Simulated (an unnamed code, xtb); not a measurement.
**Ligand exchange: CF4 + B(OH)F2 → CHF3O + BF3**

Species: CF4 (tetrafluoromethane) `FC(F)(F)F`, singlet; B(OH)F2 (difluorohydroxyborane), singlet; CHF3O `OC(F)(F)F`, singlet; BF3 (boron trifluoride) `FB(F)F`, singlet. The partners trade F for OH: C–F and B–OH bonds give way to C–OH and B–F.

Shapes, held fixed at every level: PBE0-D4/def2-TZVP. Programs: unnamed code, xtb 6.7.1. The zero-point and thermal change to 298 K, harmonic and unscaled (PBE0-D4/def2-TZVP), is -0.3 kJ/mol.

| level | kind | ΔH(298 K) (kJ/mol) | less CCSD(T)/CBS estimate |
| --- | --- | --- | --- |
| GFN2-xTB | semi-empirical | -22.2 | -4.5 |
| HF/def2-SVP | Hartree–Fock | -15.8 | +1.9 |
| r2SCAN-D4/def2-TZVPP | meta-GGA | -15.2 | +2.5 |
| PBE0-D4/def2-TZVPP | global hybrid | -15.1 | +2.6 |
| r2SCAN0-D4/def2-TZVPP | global hybrid | -15.7 | +2.0 |
| wB97M-V/def2-TZVPP | range-separated hybrid | -15.9 | +1.8 |
| MP2/def2-TZVPP | perturbation theory | -18.4 | -0.7 |
| CCSD/def2-TZVPP | coupled cluster or CI | -17.4 | +0.3 |
| CCSD(T)/CBS estimate | coupled cluster or CI | -17.7 | 0.0 |

The highest level, CCSD(T)/CBS estimate, gives ΔH(298 K) = -17.7 kJ/mol; the levels span -22.2 to -15.1. The column of differences is taken from that level and isn't an error. No measured value is set beside it here. The CBS estimate extrapolates MP2 from def2-TZVPP and def2-QZVPP and adds CCSD(T) − MP2 in the triple-zeta set, cores frozen.

Run times: wall time, on various AMD EPYC and Intel Xeon processors (where recorded). PBE0-D4/def2-TZVP vibrational analysis in the unnamed code (4 runs, 4 to 6 atoms), 5.5 to 60 s each on 2 to 4 threads. Each time covers all that its run computed. Some hosts were shared, so the times are rough. The unnamed code was a development build.
